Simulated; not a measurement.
A nudged elastic band was laid between two geometries of C$_{3}$H$_{10}$S$_{2}$Si (16 atoms, charge 0, multiplicity 1).

The calculation used RKS PBE-D4/STO-3G.

| Item | Value |
| --- | --- |
| movable images | 5 |
| climbing image | yes |
| spring | 5.0 eV/Å² |
| optimiser | quadratic models (default) |
| start path | through a guess of the saddle point |
| force threshold | 0.03 eV/Å |
| iteration limit | 60 |
| end points | relaxed |

Image 0:

```xyz
16
Properties=species:S:1:pos:R:3
C -0.063 -2.373 0.158
Si 1.150 -1.008 -0.284
C 1.004 0.412 0.965
S -0.683 1.108 1.205
C -0.792 2.031 -0.393
S -2.437 2.771 -0.685
H -0.092 -3.156 -0.617
H -1.082 -1.965 0.267
H 0.206 -2.855 1.113
H 0.865 -0.521 -1.627
H 2.515 -1.521 -0.273
H 1.713 1.225 0.708
H 1.314 0.039 1.960
H -0.066 2.873 -0.400
H -0.509 1.358 -1.233
H -3.066 1.559 -0.819
```

Image 6:

```xyz
16
Properties=species:S:1:pos:R:3
C 0.146 -2.512 0.136
Si 1.232 -1.024 -0.232
C 0.810 0.392 0.957
S -0.963 0.883 1.026
C -1.040 1.733 -0.613
S -2.609 2.631 -0.881
H 0.283 -3.309 -0.613
H -0.919 -2.223 0.133
H 0.373 -2.939 1.127
H 1.023 -0.590 -1.607
H 2.639 -1.375 -0.081
H 1.435 1.280 0.732
H 1.073 0.083 1.987
H -0.168 2.420 -0.711
H -0.960 0.999 -1.444
H -2.379 3.530 0.129
```

Question: What changes between the two ends?

Answer: No bond is made or broken. The dihedral S4–C5–S6–H16 goes from -67 to 65°.

Question: What energy profile does the band end with?

Answer: The forces met the threshold. The highest image is number 2 of 0 to 6, 10.4 kJ/mol above the first end and 11.0 kJ/mol above the last; the last end lies 0.5 kJ/mol below the first. A vibrational analysis at the climbing image gives one clearly imaginary mode, 269i cm⁻¹: a first-order saddle point. Limits of this set-up: minimal basis.

```tsv
image	path coordinate (Å)	energy (kJ/mol)	dihedral S4–C5–S6–H16 (°)
0	0.00	0.0	-67
1	0.91	1.2	-56
2	1.82	10.4	-1
3	2.31	5.7	32
4	2.81	0.9	57
5	3.31	-0.3	64
6	3.80	-0.5	65
```

Question: What is the geometry of the highest image?

Answer: 
```xyz
16
Properties=species:S:1:pos:R:3
C 0.019 -2.429 0.111
Si 1.214 -1.022 -0.240
C 0.889 0.414 0.957
S -0.836 1.054 1.006
C -0.833 1.918 -0.615
S -2.451 2.738 -0.944
H 0.128 -3.243 -0.625
H -1.024 -2.072 0.069
H 0.186 -2.857 1.113
H 1.051 -0.569 -1.614
H 2.590 -1.474 -0.074
H 1.591 1.249 0.755
H 1.105 0.072 1.987
H -0.021 2.681 -0.639
H -0.610 1.201 -1.437
H -3.020 2.317 0.231
```

Question: What are the harmonic wavenumbers there?

Answer: 269i, 24, 39, 90, 114, 143, 201, 268, 322, 537, 664, 713, 763, 773, 844, 878, 894, 929, 940, 1014, 1019, 1077, 1090, 1192, 1244, 1316, 1344, 1476, 1609, 1653, 1655, 1660, 2588, 2628, 2868, 3192, 3239, 3253, 3286, 3354, 3419, 3422 cm⁻¹.

The run took 3.3 min on 1 thread of Intel(R) Xeon(R) Platinum 8559C (Emerald Rapids), with other jobs on the host, peak memory 0.15 GiB.
